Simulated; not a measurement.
Reactions of CH$_{7}$NSiSn, SMILES `[SiH3]N=[CH][SnH3]`.

Computed with an electronic-structure code on PBE0-D4/def2-TZVP structures; ΔE is electronic, products minus reactants. CCSD(T)/CBS adds triple-zeta CCSD(T) − MP2 to the extrapolated MP2 energy (def2 sets, frozen cores). This one scheme is used for every species. Double bonds are as drawn, so ΔE can hold a change between cis and trans. Elements past krypton have def2 core potentials. For Sn outer-core shells are correlated without core-valence functions, which leaves a few kJ/mol of doubt a bond. One conformer a species, not always the lowest. Close contacts that the SMILES don't draw, and that count in the energies: H···Al 2.00 Å in `C[SiH]([AlH2])N[SiH3]`.

Q: Order these by ΔE at CCSD(T)/CBS, lowest first. (Estimate.)
A. `[SiH3]/N=[CH]\[SnH3]` + `[OH][Sn][O][SiH3]` → `[SiH3][O][Sn][O][SiH3]` + `N=[CH][SnH3]`
B. `[SiH3]/N=[CH]\[SnH3]` + `CBS` → `[SiH3]CBS` + `N=[CH][SnH3]`
C. `[SiH3]/N=[CH]\[SnH3]` + `C[SiH](N)[AlH2]` → `C[SiH]([AlH2])N[SiH3]` + `N=[CH][SnH3]`
D. `[SiH3]/N=[CH]\[SnH3]` + `[OH][AlH2]` → `[AlH2][O]/C=N\[SiH3]` + `[SnH4]`

A: A (-0.74 eV), C (-0.42 eV), D (-0.12 eV), B (+0.26 eV).

Largest T1 diagnostic: 0.016, for `[OH][Sn][O][SiH3]`.

Wall-clock times of runs on species here: PBE0-D4/def2-TZVP vibrational analysis (7 runs), 22 s to 3.5 min each. They ran on 2 to 4 threads of various AMD EPYC and Arm Neoverse processors (where recorded), plus one NVIDIA H100 GPU for one of the runs. Some shared hosts and GPUs; development build.
